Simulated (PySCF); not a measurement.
Members of one series of related molecules.

All values: PBE0/pcSseg-1 (PySCF) at GFN2-xTB geometries, gas phase, one conformer each.

Task: Rank by LUMO energy, highest first.
A. `C=C[Si@@H](CO[SiH3])C(F)(F)F`
B. `C=C[C@@H](C[SiH3])C(F)(F)F`
C. `C=CS[Si@H](C[SiH3])C(F)(F)F`
D. `C=C1[SiH2]C[Si@H]1C(F)(F)F`
E. `C=C[Si@@H](OC[SiH3])C(F)(F)F`
F. `C=C[Si@H](C(=O)[SiH3])C(F)(F)F`

Result: B (-0.12 eV), C (-0.34 eV), E (-0.79 eV), A (-0.92 eV), D (-1.39 eV), F (-2.12 eV).

Task: Rank by the lowest IAO charge on any atom, lowest value first.
A. `C=C[Si@H](C[SiH3])[Si](F)(F)F`
B. `C=C[Si@H](C(=O)[SiH3])C(F)(F)F`
C. `C=C[C@@H](C[SiH3])C(F)(F)F`
D. `C=C[Si@H](C[SiH3])C(F)(F)Cl`
E. `C=C[Si@@H](NC[SiH3])C(F)(F)F`
F. `C=C[Si@@H](CO[SiH3])C(F)(F)F`

Result: D (-0.827 e), A (-0.810 e), E (-0.671 e), F (-0.635 e), C (-0.537 e), B (-0.430 e).

Task: Rank by the lowest Hirshfeld charge on any atom, lowest value first.
A. `C=C[C@@H](C[SiH3])C(F)(F)F`
B. `C=C[Si@@H](NC[SiH3])C(F)(F)F`
C. `C=C[Si@@H](CO[SiH3])C(F)(F)F`
D. `C=C1[SiH2]C[Si@H]1C(F)(F)F`
E. `C=C[Si@H](C(=O)[SiH3])C(F)(F)F`

Result: D (-0.252 e), B (-0.240 e), C (-0.225 e), E (-0.192 e), A (-0.161 e).

All values together:

```json
{"SMILES": "C=C[Si@H](C[SiH3])C(F)(F)F", "change": "parent", "formula": "C4H9F3Si2", "μ (D)": "3.21", "HOMO (eV)": "-8.33", "LUMO (eV)": "-0.79", "lowest IAO charge (e)": "-0.826 (C)", "highest IAO charge (e)": "+0.881 (Si)", "lowest Hirshfeld charge (e)": "-0.244 (C)", "highest Hirshfeld charge (e)": "+0.349 (Si)"}
{"SMILES": "C=C1[SiH2]C[Si@H]1C(F)(F)F", "change": "ring closed by a new Si-C bond", "formula": "C4H7F3Si2", "μ (D)": "2.90", "HOMO (eV)": "-8.02", "LUMO (eV)": "-1.39", "lowest IAO charge (e)": "-0.828 (C)", "highest IAO charge (e)": "+0.856 (Si)", "lowest Hirshfeld charge (e)": "-0.252 (C)", "highest Hirshfeld charge (e)": "+0.344 (Si)"}
{"SMILES": "C=C[C@@H](C[SiH3])C(F)(F)F", "change": "Si replaced by C", "formula": "C5H9F3Si", "μ (D)": "2.28", "HOMO (eV)": "-7.98", "LUMO (eV)": "-0.12", "lowest IAO charge (e)": "-0.537 (C)", "highest IAO charge (e)": "+0.801 (C)", "lowest Hirshfeld charge (e)": "-0.161 (C)", "highest Hirshfeld charge (e)": "+0.298 (Si)"}
{"SMILES": "C=C[Si@@H](CC)C(F)(F)F", "change": "Si replaced by C", "formula": "C5H9F3Si", "μ (D)": "3.22", "HOMO (eV)": "-8.23", "LUMO (eV)": "-0.86", "lowest IAO charge (e)": "-0.535 (C)", "highest IAO charge (e)": "+0.871 (Si)", "lowest Hirshfeld charge (e)": "-0.153 (C)", "highest Hirshfeld charge (e)": "+0.355 (Si)"}
{"SMILES": "C=C[Si@@H](OC[SiH3])C(F)(F)F", "change": "O inserted into a Si-C bond", "formula": "C4H9F3OSi2", "μ (D)": "2.08", "HOMO (eV)": "-8.13", "LUMO (eV)": "-0.79", "lowest IAO charge (e)": "-0.641 (O)", "highest IAO charge (e)": "+1.125 (Si)", "lowest Hirshfeld charge (e)": "-0.218 (O)", "highest Hirshfeld charge (e)": "+0.405 (Si)"}
{"SMILES": "C=C[Si@H](C[SiH3])[Si](F)(F)F", "change": "C replaced by Si", "formula": "C3H9F3Si3", "μ (D)": "3.99", "HOMO (eV)": "-8.36", "LUMO (eV)": "-1.03", "lowest IAO charge (e)": "-0.810 (C)", "highest IAO charge (e)": "+1.525 (Si)", "lowest Hirshfeld charge (e)": "-0.241 (C)", "highest Hirshfeld charge (e)": "+0.490 (Si)"}
{"SMILES": "C=C[Si@@H](NC[SiH3])C(F)(F)F", "change": "NH inserted into a Si-C bond", "formula": "C4H10F3NSi2", "μ (D)": "3.30", "HOMO (eV)": "-6.89", "LUMO (eV)": "-0.87", "lowest IAO charge (e)": "-0.671 (N)", "highest IAO charge (e)": "+1.003 (Si)", "lowest Hirshfeld charge (e)": "-0.240 (N)", "highest Hirshfeld charge (e)": "+0.370 (Si)"}
{"SMILES": "C=CS[Si@H](C[SiH3])C(F)(F)F", "change": "S inserted into a C-Si bond", "formula": "C4H9F3SSi2", "μ (D)": "3.54", "HOMO (eV)": "-6.92", "LUMO (eV)": "-0.34", "lowest IAO charge (e)": "-0.830 (C)", "highest IAO charge (e)": "+0.805 (Si)", "lowest Hirshfeld charge (e)": "-0.247 (C)", "highest Hirshfeld charge (e)": "+0.320 (Si)"}
{"SMILES": "C=C[Si@@H](CO[SiH3])C(F)(F)F", "change": "O inserted into a C-Si bond", "formula": "C4H9F3OSi2", "μ (D)": "2.44", "HOMO (eV)": "-7.82", "LUMO (eV)": "-0.92", "lowest IAO charge (e)": "-0.635 (O)", "highest IAO charge (e)": "+0.871 (Si)", "lowest Hirshfeld charge (e)": "-0.225 (O)", "highest Hirshfeld charge (e)": "+0.379 (Si)"}
{"SMILES": "C=C[Si@H](C(=O)[SiH3])C(F)(F)F", "change": "CH2 replaced by C=O", "formula": "C4H7F3OSi2", "μ (D)": "0.86", "HOMO (eV)": "-6.74", "LUMO (eV)": "-2.12", "lowest IAO charge (e)": "-0.430 (C)", "highest IAO charge (e)": "+0.809 (Si)", "lowest Hirshfeld charge (e)": "-0.192 (O)", "highest Hirshfeld charge (e)": "+0.333 (Si)"}
{"SMILES": "C=C[Si@H](C[SiH3])C(F)(F)Cl", "change": "F replaced by Cl", "formula": "C4H9ClF2Si2", "μ (D)": "3.11", "HOMO (eV)": "-8.30", "LUMO (eV)": "-0.77", "lowest IAO charge (e)": "-0.827 (C)", "highest IAO charge (e)": "+0.893 (Si)", "lowest Hirshfeld charge (e)": "-0.246 (C)", "highest Hirshfeld charge (e)": "+0.343 (Si)"}
```

Conformers: `[CH2:1]=[CH:2][Si@H:3]([CH2:4][SiH3:5])[C:6]([F:7])([F:8])[F:9]` with C1–C2–Si3–C4 -29°, C2–Si3–C4–Si5 -171°; `[CH2:1]=[CH:2][C@@H:3]([CH2:4][SiH3:5])[C:6]([F:7])([F:8])[F:9]` with C1–C2–C3–C4 118°, C2–C3–C4–Si5 -177°; `[CH2:1]=[CH:2][Si@@H:3]([CH2:4][CH3:5])[C:6]([F:7])([F:8])[F:9]` with C1–C2–Si3–C4 77°, C2–Si3–C4–C5 50°; `[CH2:1]=[CH:2][Si@@H:3]([O:4][CH2:5][SiH3:6])[C:7]([F:8])([F:9])[F:10]` with C1–C2–Si3–O4 -162°, C2–Si3–O4–C5 163°, Si3–O4–C5–Si6 -132°; `[CH2:1]=[CH:2][Si@H:3]([CH2:4][SiH3:5])[Si:6]([F:7])([F:8])[F:9]` with C1–C2–Si3–C4 114°, C2–Si3–C4–Si5 173°; `[CH2:1]=[CH:2][Si@@H:3]([NH:4][CH2:5][SiH3:6])[C:7]([F:8])([F:9])[F:10]` with C1–C2–Si3–N4 107°, C2–Si3–N4–C5 -60°, Si3–N4–C5–Si6 -92°; `[CH2:1]=[CH:2][S:3][Si@H:4]([CH2:5][SiH3:6])[C:7]([F:8])([F:9])[F:10]` with C1–C2–S3–Si4 174°, C2–S3–Si4–C5 -59°, S3–Si4–C5–Si6 -50°; `[CH2:1]=[CH:2][Si@@H:3]([CH2:4][O:5][SiH3:6])[C:7]([F:8])([F:9])[F:10]` with C1–C2–Si3–C4 86°, C2–Si3–C4–O5 -56°, Si3–C4–O5–Si6 -70°; `[CH2:1]=[CH:2][Si@H:3]([C:4](=[O:5])[SiH3:6])[C:7]([F:8])([F:9])[F:10]` with C1–C2–Si3–C4 -36°, C2–Si3–C4–O5 51°; `[CH2:1]=[CH:2][Si@H:3]([CH2:4][SiH3:5])[C:6]([F:7])([F:8])[Cl:9]` with C1–C2–Si3–C4 -28°, C2–Si3–C4–Si5 -171°, C2–Si3–C6–F7 -49°.

Task: Give the shifts from the parent, `C=C[Si@H](C[SiH3])C(F)(F)F`.

Result: 
| SMILES | change in μ (D) | change in HOMO (eV) | change in LUMO (eV) |
| --- | --- | --- | --- |
| C=C1[SiH2]C[Si@H]1C(F)(F)F | -0.31 | +0.31 | -0.60 |
| C=C[C@@H](C[SiH3])C(F)(F)F | -0.93 | +0.35 | +0.67 |
| C=C[Si@@H](CC)C(F)(F)F | +0.01 | +0.10 | -0.07 |
| C=C[Si@@H](OC[SiH3])C(F)(F)F | -1.13 | +0.20 | 0.00 |
| C=C[Si@H](C[SiH3])[Si](F)(F)F | +0.78 | -0.03 | -0.24 |
| C=C[Si@@H](NC[SiH3])C(F)(F)F | +0.09 | +1.44 | -0.08 |
| C=CS[Si@H](C[SiH3])C(F)(F)F | +0.33 | +1.41 | +0.45 |
| C=C[Si@@H](CO[SiH3])C(F)(F)F | -0.77 | +0.51 | -0.13 |
| C=C[Si@H](C(=O)[SiH3])C(F)(F)F | -2.35 | +1.59 | -1.33 |
| C=C[Si@H](C[SiH3])C(F)(F)Cl | -0.10 | +0.03 | +0.02 |

Run times: 11 timed runs behind this (PBE0/pcSseg-1 NMR shielding; inputs of 16 to 20 atoms) took 91 s to 3.4 min of wall time each (median 2.2 min), on one thread of Intel Xeon at 2.5 GHz. The hosts were shared with other jobs, which can slow a run.
